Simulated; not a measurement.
Input for Ga(F)(Me)2(OH2) (C2H8FGaO), SMILES O.[F][Ga]([CH3])[CH3] (of its parts, which are bonded in the computed structure), neutral, multiplicity 1, PBE0-D3(BJ)/def2-SVP.

Input:
```yaml
crystal:
  periodic: [false, false, false]
  atoms:
    - {symbol: Ga, position_ang: [0.16455304, 0.23007777, 0.06218512]}
    - {symbol: F, position_ang: [0.94686359, -0.88949007, -1.13433091]}
    - {symbol: C, position_ang: [0.85587501, -0.15426821, 1.93712377]}
    - {symbol: H, position_ang: [1.43168650, -1.08158695, 1.93048726]}
    - {symbol: H, position_ang: [0.03027652, -0.25852987, 2.64167891]}
    - {symbol: H, position_ang: [1.50503188, 0.64354906, 2.29908850]}
    - {symbol: C, position_ang: [-0.75239580, 1.76250082, -0.91238585]}
    - {symbol: H, position_ang: [-1.79003944, 1.85827356, -0.59118865]}
    - {symbol: H, position_ang: [-0.73366767, 1.57319124, -1.98704360]}
    - {symbol: H, position_ang: [-0.25606674, 2.71554408, -0.72781244]}
    - {symbol: O, position_ang: [-1.47938840, -1.33853928, -0.07140191]}
    - {symbol: H, position_ang: [-1.00326620, -2.14378364, 0.16909114]}
    - {symbol: H, position_ang: [-1.59263948, -1.37473928, -1.03027378]}
basis:
  gaussian:
    orbitals: def2-SVP
hamiltonian:
  xc: pbe0
  dispersion: d3bj
relax: {f_tol: 0.002, max_steps: 200}
```

It prints:

```
WARN dft: RAYON_NUM_THREADS=1 ignored (pool sized by the plan → 1); use --threads N
Functional definition: PBE0
integrals: 0.10 GiB planned
1373 factors; integrals over basis functions are off by at most 4.6e-4 eV
mean field: 0.68 GiB planned
mean field evaluation 1: about -59309.8979 eV, gradient 7.8e1 eV
mean field evaluation 2: about -59303.4846 eV, gradient 9.8e1 eV
mean field evaluation 4: about -59322.0503 eV, gradient 2.7e0 eV
mean field evaluation 8: about -59322.0818 eV, gradient 6.1e-2 eV
mean field -59322.08181623 eV, -2180.0462967950 hartree, gradient 6.4e-5 eV, S^2 0.000000; 0 other end points of the search recorded, 0 dependent functions left out
the calculation of the forces begins
reference -59322.08184772 eV, -2180.0462979524 hartree; 34, 34 occupied and 94, 94 virtual orbitals, 1373 factors
relax step   1: F+E_penalty+E_count = -59322.27227073 eV  Δ(F+E_penalty+E_count) = +0.000e0 eV  max|allowed force component| = 1.060e0 eV/Å  Δτ_max = 0.0000 Å  (24 SCF iters, accepted)
these checks for a lower state are left out or cut short: starts, cluster_reference, orbital_swaps, neighbouring_geometries, increment
integrals: 0.10 GiB planned
1373 factors; integrals over basis functions are off by at most 4.9e-4 eV
mean field: 0.68 GiB planned
mean field evaluation 16: about -59322.1655 eV, gradient 1.0e-1 eV
mean field -59322.18203635 eV, -2180.0499798169 hartree, gradient 1.5e-5 eV, S^2 0.000000; 0 other end points of the search recorded, 0 dependent functions left out
the calculation of the forces begins
[...]
the calculation of the forces begins
reference -59322.30543103 eV, -2180.0545144875 hartree; 34, 34 occupied and 94, 94 virtual orbitals, 1373 factors
relax step  19: F+E_penalty+E_count = -59322.50048163 eV  Δ(F+E_penalty+E_count) = -4.129e-4 eV  max|allowed force component| = 3.279e-2 eV/Å  Δτ_max = 0.0625 Å  (29 SCF iters, accepted)
these checks for a lower state are left out or cut short: starts, cluster_reference, orbital_swaps, neighbouring_geometries, increment
integrals: 0.10 GiB planned
1373 factors; integrals over basis functions are off by at most 4.5e-4 eV
mean field: 0.68 GiB planned
mean field -59322.30540216 eV, -2180.0545134265 hartree, gradient 1.1e-5 eV, S^2 0.000000; 0 other end points of the search recorded, 0 dependent functions left out
the calculation of the forces begins
reference -59322.30543318 eV, -2180.0545145666 hartree; 34, 34 occupied and 94, 94 virtual orbitals, 1373 factors
relax step  20: F+E_penalty+E_count = -59322.50047007 eV  Δ(F+E_penalty+E_count) = +1.156e-5 eV  max|allowed force component| = 8.345e-2 eV/Å  Δτ_max = 0.0606 Å  (29 SCF iters, rejected (line search))
these checks for a lower state are left out or cut short: starts, cluster_reference, orbital_swaps, neighbouring_geometries, increment
integrals: 0.10 GiB planned
1373 factors; integrals over basis functions are off by at most 4.5e-4 eV
mean field: 0.68 GiB planned
mean field -59322.30571415 eV, -2180.0545248918 hartree, gradient 1.1e-5 eV, S^2 0.000000; 0 other end points of the search recorded, 0 dependent functions left out
the calculation of the forces begins
reference -59322.30574516 eV, -2180.0545260314 hartree; 34, 34 occupied and 94, 94 virtual orbitals, 1373 factors
relax step  21: F+E_penalty+E_count = -59322.50075389 eV  Δ(F+E_penalty+E_count) = -2.723e-4 eV  max|allowed force component| = 1.601e-2 eV/Å  Δτ_max = 0.0296 Å  (30 SCF iters, accepted)
these checks for a lower state are left out or cut short: starts, cluster_reference, orbital_swaps, neighbouring_geometries, increment
integrals: 0.10 GiB planned
1373 factors; integrals over basis functions are off by at most 4.5e-4 eV
mean field: 0.68 GiB planned
mean field evaluation 160: about -59322.3059 eV, gradient 1.1e-5 eV
mean field -59322.30587488 eV, -2180.0545307988 hartree, gradient 1.1e-5 eV, S^2 0.000000; 0 other end points of the search recorded, 0 dependent functions left out
the calculation of the forces begins
reference -59322.30590593 eV, -2180.0545319398 hartree; 34, 34 occupied and 94, 94 virtual orbitals, 1373 factors
relax step  22: F+E_penalty+E_count = -59322.50089131 eV  Δ(F+E_penalty+E_count) = -1.374e-4 eV  max|allowed force component| = 4.172e-2 eV/Å  Δτ_max = 0.0509 Å  (29 SCF iters, accepted)
these checks for a lower state are left out or cut short: starts, cluster_reference, orbital_swaps, neighbouring_geometries, increment
integrals: 0.10 GiB planned
1373 factors; integrals over basis functions are off by at most 4.5e-4 eV
mean field: 0.68 GiB planned
mean field -59322.30597441 eV, -2180.0545344563 hartree, gradient 1.6e-5 eV, S^2 0.000000; 0 other end points of the search recorded, 0 dependent functions left out
the calculation of the forces begins
reference -59322.30600547 eV, -2180.0545355976 hartree; 34, 34 occupied and 94, 94 virtual orbitals, 1373 factors
relax step  23: F+E_penalty+E_count = -59322.50102383 eV  Δ(F+E_penalty+E_count) = -1.325e-4 eV  max|allowed force component| = 2.101e-2 eV/Å  Δτ_max = 0.0084 Å  (23 SCF iters, accepted)
these checks for a lower state are left out or cut short: starts, cluster_reference, orbital_swaps, neighbouring_geometries, increment
integrals: 0.10 GiB planned
1373 factors; integrals over basis functions are off by at most 4.5e-4 eV
mean field: 0.68 GiB planned
mean field -59322.30609576 eV, -2180.0545389157 hartree, gradient 1.1e-5 eV, S^2 0.000000; 0 other end points of the search recorded, 0 dependent functions left out
the calculation of the forces begins
reference -59322.30612686 eV, -2180.0545400587 hartree; 34, 34 occupied and 94, 94 virtual orbitals, 1373 factors
relax step  24: F+E_penalty+E_count = -59322.50114309 eV  Δ(F+E_penalty+E_count) = -1.193e-4 eV  max|allowed force component| = 6.511e-3 eV/Å  Δτ_max = 0.0281 Å  (29 SCF iters, accepted)
these checks for a lower state are left out or cut short: starts, cluster_reference, orbital_swaps, neighbouring_geometries, increment
integrals: 0.10 GiB planned
1373 factors; integrals over basis functions are off by at most 4.6e-4 eV
mean field: 0.68 GiB planned
mean field -59322.30613424 eV, -2180.0545403300 hartree, gradient 1.0e-5 eV, S^2 0.000000; 0 other end points of the search recorded, 0 dependent functions left out
the calculation of the forces begins
reference -59322.30616542 eV, -2180.0545414759 hartree; 34, 34 occupied and 94, 94 virtual orbitals, 1373 factors
relax step  25: F+E_penalty+E_count = -59322.50116000 eV  Δ(F+E_penalty+E_count) = -1.691e-5 eV  max|allowed force component| = 3.445e-2 eV/Å  Δτ_max = 0.0530 Å  (29 SCF iters, accepted)
these checks for a lower state are left out or cut short: starts, cluster_reference, orbital_swaps, neighbouring_geometries, increment
integrals: 0.10 GiB planned
1373 factors; integrals over basis functions are off by at most 4.6e-4 eV
mean field: 0.68 GiB planned
mean field -59322.30619703 eV, -2180.0545426376 hartree, gradient 1.9e-5 eV, S^2 0.000000; 0 other end points of the search recorded, 0 dependent functions left out
the calculation of the forces begins
reference -59322.30622820 eV, -2180.0545437829 hartree; 34, 34 occupied and 94, 94 virtual orbitals, 1373 factors
relax step  26: F+E_penalty+E_count = -59322.50125040 eV  Δ(F+E_penalty+E_count) = -9.040e-5 eV  max|allowed force component| = 7.511e-3 eV/Å  Δτ_max = 0.0114 Å  (23 SCF iters, accepted)
these checks for a lower state are left out or cut short: starts, cluster_reference, orbital_swaps, neighbouring_geometries, increment
integrals: 0.10 GiB planned
1373 factors; integrals over basis functions are off by at most 4.6e-4 eV
mean field: 0.68 GiB planned
mean field evaluation 192: about -59322.3062 eV, gradient 2.2e-5 eV
mean field -59322.30621334 eV, -2180.0545432369 hartree, gradient 2.2e-5 eV, S^2 0.000000; 0 other end points of the search recorded, 0 dependent functions left out
the calculation of the forces begins
reference -59322.30624452 eV, -2180.0545443826 hartree; 34, 34 occupied and 94, 94 virtual orbitals, 1373 factors
relax step  27: F+E_penalty+E_count = -59322.50126824 eV  Δ(F+E_penalty+E_count) = -1.784e-5 eV  max|allowed force component| = 3.449e-3 eV/Å  Δτ_max = 0.0098 Å  (22 SCF iters, accepted)
these checks for a lower state are left out or cut short: starts, cluster_reference, orbital_swaps, neighbouring_geometries, increment
integrals: 0.10 GiB planned
1373 factors; integrals over basis functions are off by at most 4.6e-4 eV
mean field: 0.68 GiB planned
mean field -59322.30622817 eV, -2180.0545437818 hartree, gradient 1.1e-5 eV, S^2 0.000000; 0 other end points of the search recorded, 0 dependent functions left out
the calculation of the forces begins
reference -59322.30625936 eV, -2180.0545449282 hartree; 34, 34 occupied and 94, 94 virtual orbitals, 1373 factors
relax step  28: F+E_penalty+E_count = -59322.50128315 eV  Δ(F+E_penalty+E_count) = -1.491e-5 eV  max|allowed force component| = 5.177e-3 eV/Å  Δτ_max = 0.0203 Å  (29 SCF iters, accepted)
these checks for a lower state are left out or cut short: starts, cluster_reference, orbital_swaps, neighbouring_geometries, increment
integrals: 0.10 GiB planned
1373 factors; integrals over basis functions are off by at most 4.6e-4 eV
mean field: 0.68 GiB planned
mean field -59322.30623147 eV, -2180.0545439032 hartree, gradient 1.2e-5 eV, S^2 0.000000; 0 other end points of the search recorded, 0 dependent functions left out
the calculation of the forces begins
reference -59322.30626267 eV, -2180.0545450498 hartree; 34, 34 occupied and 94, 94 virtual orbitals, 1373 factors
relax step  29: F+E_penalty+E_count = -59322.50128739 eV  Δ(F+E_penalty+E_count) = -4.244e-6 eV  max|allowed force component| = 2.348e-3 eV/Å  Δτ_max = 0.0067 Å  (21 SCF iters, accepted)
these checks for a lower state are left out or cut short: starts, cluster_reference, orbital_swaps, neighbouring_geometries, increment
integrals: 0.10 GiB planned
1373 factors; integrals over basis functions are off by at most 4.6e-4 eV
mean field: 0.68 GiB planned
mean field -59322.30623177 eV, -2180.0545439141 hartree, gradient 5.3e-5 eV, S^2 0.000000; 0 other end points of the search recorded, 0 dependent functions left out
the calculation of the forces begins
reference -59322.30626297 eV, -2180.0545450607 hartree; 34, 34 occupied and 94, 94 virtual orbitals, 1373 factors
relax step  30: F+E_penalty+E_count = -59322.50128896 eV  Δ(F+E_penalty+E_count) = -1.570e-6 eV  max|allowed force component| = 1.600e-3 eV/Å  Δτ_max = 0.0034 Å  (20 SCF iters, accepted)
integrals: 0.10 GiB planned
1373 factors; integrals over basis functions are off by at most 4.6e-4 eV
mean field: 0.68 GiB planned
mean field evaluation 224: about -59322.3062 eV, gradient 7.0e-5 eV
mean field -59322.30623177 eV, -2180.0545439141 hartree, gradient 5.3e-5 eV, S^2 0.000000; 1 other end points of the search recorded, 0 dependent functions left out
the calculation of the forces begins
reference -59322.30626297 eV, -2180.0545450607 hartree; 34, 34 occupied and 94, 94 virtual orbitals, 1373 factors
Total energy: -59322.50132017 eV, -2180.0617132805 hartree
Atom 0 at     0.066390     0.228386     0.013823 Å, force     0.001064    -0.001600    -0.001470 eV/Å
Atom 1 at     0.943862    -0.792609    -1.223960 Å, force    -0.000070     0.001574     0.001038 eV/Å
Atom 2 at     0.694753    -0.159740     1.833245 Å, force    -0.000326     0.000026     0.000015 eV/Å
Atom 3 at     1.083477    -1.187155     1.904196 Å, force     0.000070     0.000115     0.000019 eV/Å
Atom 4 at    -0.106447    -0.030712     2.577834 Å, force     0.000108     0.000067    -0.000017 eV/Å
Atom 5 at     1.513082     0.523132     2.110253 Å, force    -0.000067    -0.000076    -0.000055 eV/Å
Atom 6 at    -0.778032     1.795219    -0.794957 Å, force    -0.000138    -0.000015     0.000163 eV/Å
Atom 7 at    -1.481051     2.285919    -0.105469 Å, force    -0.000171     0.000017     0.000272 eV/Å
Atom 8 at    -1.323800     1.499847    -1.703134 Å, force    -0.000102    -0.000082    -0.000159 eV/Å
Atom 9 at    -0.012632     2.532416    -1.083017 Å, force     0.000317     0.000101    -0.000088 eV/Å
Atom 10 at    -1.320444    -1.399318    -0.343147 Å, force     0.000184     0.000307    -0.000583 eV/Å
Atom 11 at    -1.324365    -2.049499     0.370473 Å, force     0.000132    -0.000093     0.000064 eV/Å
Atom 12 at    -0.627970    -1.703688    -0.970922 Å, force    -0.001002    -0.000340     0.000800 eV/Å
Dipole moment:    -0.333244    -0.254824     0.385609 e Å
```

The calculation finished and met its thresholds.

Cost: around 4 core-minutes (rough).
